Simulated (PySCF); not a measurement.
# Radial density of Rn(76+) (radon, charge +76)

PW91, [Ne], closed-shell 1S. All numbers are calculated (PySCF 2.14, no relativity, point nucleus, in an even-tempered Gaussian basis (17 s from 60 bohr⁻², ratio 2.2; 10 p from 78 bohr⁻², ratio 2.2; 5 d from 300 bohr⁻², ratio 2.4; 5 f from 450 bohr⁻², ratio 2.4; 4 g from 680 bohr⁻², ratio 2.4)).

| r (bohr) | 4πr²ρ (e/bohr) |
| --- | --- |
| 0.000301 | 0.4841 |
| 0.000507 | 1.322 |
| 0.000853 | 3.524 |
| 0.00143 | 9.022 |
| 0.00241 | 21.57 |
| 0.00406 | 46.03 |
| 0.00683 | 81.28 |
| 0.0115 | 106.3 |
| 0.0193 | 96.84 |
| 0.0325 | 97.98 |
| 0.0546 | 123.1 |
| 0.0919 | 53.93 |
| 0.155 | 2.972 |
| 0.260 | 0.006219 |

A non-relativistic calculation at this Z misses sizeable relativistic shifts. Spin-orbit coupling, which splits the p, d and f shells strongly at this Z, is absent.
